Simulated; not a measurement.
Values are calculated unless marked as measured or tabulated.
Isoelectronic series with 35 electrons, all held in the configuration [Ar] 3d10 4s2 4p5, which need not be the ground one along the series. Level of theory: scalar-relativistic Kohn-Sham, BLYP, spin-unpolarised, spherical densities, finite nucleus; Fermi nuclear charge, rms radius of each element as measured or else 0.836 A^(1/3) + 0.57 fm (a radial shooting solver on a logarithmic mesh with Libxc functionals). Total energies (hartree) and mean radii <r> (bohr):

Np58+: E (hartree) -26041.7757; 4p 0.2986; 4s 0.2856; 3d 0.1332; 3p 0.1471
Pu59+: E (hartree) -26717.1560; 4p 0.2942; 4s 0.2810; 3d 0.1314; 3p 0.1450
Am60+: E (hartree) -27404.9853; 4p 0.2899; 4s 0.2765; 3d 0.1296; 3p 0.1430
Cm61+: E (hartree) -28105.4327; 4p 0.2857; 4s 0.2721; 3d 0.1279; 3p 0.1411
Bk62+: E (hartree) -28817.5791; 4p 0.2816; 4s 0.2677; 3d 0.1263; 3p 0.1392
Cf63+: E (hartree) -29541.9646; 4p 0.2776; 4s 0.2635; 3d 0.1247; 3p 0.1373
Es64+: E (hartree) -30279.1898; 4p 0.2737; 4s 0.2594; 3d 0.1231; 3p 0.1355
Fm65+: E (hartree) -31029.1041; 4p 0.2699; 4s 0.2553; 3d 0.1215; 3p 0.1337
Md66+: E (hartree) -31792.4683; 4p 0.2662; 4s 0.2513; 3d 0.1200; 3p 0.1319
No67+: E (hartree) -32569.3291; 4p 0.2626; 4s 0.2474; 3d 0.1186; 3p 0.1302
Lr68+: E (hartree) -33359.4741; 4p 0.2591; 4s 0.2436; 3d 0.1171; 3p 0.1285
Rf69+: E (hartree) -34164.1775; 4p 0.2556; 4s 0.2399; 3d 0.1157; 3p 0.1269
Db70+: E (hartree) -34983.3022; 4p 0.2523; 4s 0.2362; 3d 0.1143; 3p 0.1253
Sg71+: E (hartree) -35817.1898; 4p 0.2490; 4s 0.2326; 3d 0.1130; 3p 0.1237
Bh72+: E (hartree) -36666.1993; 4p 0.2458; 4s 0.2291; 3d 0.1117; 3p 0.1222
Hs73+: E (hartree) -37530.9768; 4p 0.2426; 4s 0.2256; 3d 0.1104; 3p 0.1207
Mt74+: E (hartree) -38410.3865; 4p 0.2395; 4s 0.2222; 3d 0.1091; 3p 0.1192
Ds75+: E (hartree) -39306.4024; 4p 0.2365; 4s 0.2188; 3d 0.1079; 3p 0.1177
Rg76+: E (hartree) -40219.9131; 4p 0.2336; 4s 0.2155; 3d 0.1067; 3p 0.1163
Cn77+: E (hartree) -41150.0916; 4p 0.2307; 4s 0.2122; 3d 0.1055; 3p 0.1149
Fl79+: E (hartree) -43064.0514; 4p 0.2251; 4s 0.2058; 3d 0.1032; 3p 0.1122

Run times: 21 timed runs behind this took 0.09 to 0.1 s of wall time each (median 0.1 s), on one thread (processor not recorded).
